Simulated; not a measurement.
Q: All-electron calculation, scalar-relativistic Kohn-Sham, LDA (Slater exchange, Perdew-Wang correlation), spin-unpolarised, spherical densities, finite nucleus; Fermi nuclear charge, rms radius of each element as measured or else 0.836 A^(1/3) + 0.57 fm. Program: a radial shooting solver on a logarithmic mesh with Libxc functionals. Response by self-consistent Sternheimer equations with the Hartree and adiabatic LDA kernel, the relativistic mass of each level held fixed and spin-orbit coupling left out. For heavy and open-shell atoms this level of theory can miss by tens of per cent. Rank U2+, No2+, Rh+, Es2+, Hg+, Ac, Sb, As2+, In+, Au+ (NIST ground configurations) by static dipole polarisability, largest first.

A: Ac 185.6, Sb 50.82, U2+ 28.32, In+ 22.77, Hg+ 18.05, Rh+ 14.29, Au+ 14.24, Es2+ 10.55, As2+ 9.877, No2+ 8.690 bohr^3.

Run times: 10 timed runs behind this took 0.34 to 0.88 s of wall time each (median 0.67 s), on one thread (processor not recorded).
